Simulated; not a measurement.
A set of 12 reactions (ligand exchange), with CCSD(T)/CBS values in kJ/mol:

```json
{"reaction": "`CC(Br)BS` + `[OH][AlH][Cl]` → `SB[O][AlH][Cl]` + `CCBr`", "ΔE": "-114.0"}
{"reaction": "`BO[SiH2]B` + `C[SeH]` → `B[Se]C` + `BO[SiH3]`", "ΔE": "-127.4"}
{"reaction": "`[F][AlH][GeH3]` + `S[SiH2]Cl` → `Cl[SiH2][S][GeH3]` + `[F][AlH2]`", "ΔE": "-19.6"}
{"reaction": "`C=NB(N)O` + H₂Se → `NB(O)[SeH]` + `C=N`", "ΔE": "0.5"}
{"reaction": "`[BH2][Sb]([CH3])[CH3]` + `OCS` → `BSCO` + `[CH3][SbH][CH3]`", "ΔE": "-107.2"}
{"reaction": "`F[SiH](F)[O][GeH3]` + `CC(=O)O` → `CC(=O)O[SiH](F)F` + `[OH][GeH3]`", "ΔE": "42.7"}
{"reaction": "`[AlH2][S][AlH2]` + `CB(N)F` → `CB(F)[NH][AlH2]` + `[AlH2][SH]`", "ΔE": "29.7"}
{"reaction": "`O[SiH2][SiH]([SiH3])S` + `[SiH3][SeH]` → `O[SiH2][Se][SiH3]` + `[SiH3][SiH2]S`", "ΔE": "-75.1"}
{"reaction": "`BC(C)(F)[SiH3]` + `OP[SiH3]` → `OP([SiH3])[SiH3]` + `BC(C)F`", "ΔE": "-27.8"}
{"reaction": "`C[SiH2]SSC` + `OC(F)(F)F` → `C[SiH2]OC(F)(F)F` + `CSS`", "ΔE": "-28.7"}
{"reaction": "`CO[SiH2]OC` + `[SH][GeH3]` → `CO[SiH2][S][GeH3]` + CH₃OH", "ΔE": "38.7"}
{"reaction": "`CO[SiH2]C[SiH3]` + `OC1=CC1` → `[SiH3]OC1=CC1` + `CO[SiH2]C`", "ΔE": "-77.4"}
```

Program: an electronic-structure code. Geometries: PBE0-D4/def2-TZVP. ΔE: electronic, gas phase. CBS: MP2 limit from def2 TZ/QZ plus the TZ coupled-cluster correction, frozen cores. This one scheme is used for every species. DFT in def2-TZVPP. B3LYP here is the variant with VWN-RPA as its local correlation; programs differ in this. Elements past krypton have def2 core potentials. For Br, Ge, Sb, Se outer-core shells are correlated without core-valence functions, which leaves a few kJ/mol of doubt a bond. Scalar relativity is left out up to krypton. Each species was taken in one conformer, which may not be the lowest. Close contacts that the SMILES don't draw, and that count in the energies: Al···F 2.01 Å in `CB(F)[NH][AlH2]`.

Task: Give the mean, mean absolute and largest difference (level minus CCSD(T)/CBS, kJ/mol) for: r2SCAN-D4, PBE0-D4, ωB97X-V, ωB97M-V, PBE, r2SCAN, B3LYP, HF/def2-TZVPP, MP2/def2-TZVPP, SCS-MP2/def2-TZVPP, CCSD/def2-TZVPP, CCSD(T)/def2-TZVPP, MP2/def2-QZVPP, MP2/CBS(def2). (Best estimate.)

Result: the program gave:
| level | mean | mean absolute | largest |
| --- | --- | --- | --- |
| r2SCAN-D4 | 0.5 | 3.0 | -11.6 |
| PBE0-D4 | 3.0 | 5.5 | 10.0 |
| ωB97X-V | 0.6 | 3.4 | 8.8 |
| ωB97M-V | 0.3 | 3.1 | -7.2 |
| PBE | 4.2 | 6.8 | 14.8 |
| r2SCAN | 0.4 | 3.2 | -11.8 |
| B3LYP | 0.7 | 7.6 | -16.6 |
| HF/def2-TZVPP | -2.9 | 14.6 | -36.8 |
| MP2/def2-TZVPP | -1.8 | 3.4 | -9.4 |
| SCS-MP2/def2-TZVPP | -2.1 | 3.5 | -8.1 |
| CCSD/def2-TZVPP | 0.4 | 3.2 | 7.4 |
| CCSD(T)/def2-TZVPP | 0.4 | 1.5 | 4.1 |
| MP2/def2-QZVPP | -2.1 | 3.6 | -9.9 |
| MP2/CBS(def2) | -2.2 | 4.1 | -10.1 |

The largest T1 diagnostic in the set is 0.015, for `CC(=O)O` (customary mark 0.02).

CCSD(T)/CBS is a level of theory with its own doubt, and the functionals carry their triple-zeta basis error, so these figures describe this set and don't rank the functionals.

Wall times of runs on species here (3 to 15 atoms): PBE0-D4/def2-TZVPP single point (48 runs), 0.3 to 9.5 s each on 2 to 4 threads, plus one NVIDIA H100 GPU for 5 of the runs; B97M-V/def2-TZVPP single point (40 runs), 0.9 to 22 s each on 2 to 4 threads, plus one NVIDIA H100 GPU for 3 of the runs; wB97M-V/def2-TZVPP single point (48 runs), 1.1 to 24 s each on 2 to 4 threads, plus one NVIDIA H100 GPU for 5 of the runs; MP2/def2-QZVPP single point (40 runs), 3.8 to 41 s each on 2 to 4 threads, plus one NVIDIA H100 GPU for 5 of the runs; CCSD(T)/def2-TZVPP single point (48 runs), 0.6 s to 16 min each on 2 to 4 threads, plus one NVIDIA H100 GPU for 8 of the runs; PBE0-D4/def2-TZVP vibrational analysis (39 runs), 3 s to 3.6 min each on 2 to 4 threads, plus one NVIDIA H100 GPU for 2 of the runs. They ran on various AMD EPYC, Arm Neoverse and Intel Xeon processors (where recorded). Some hosts and some GPUs were shared with other jobs. The program was a development build.
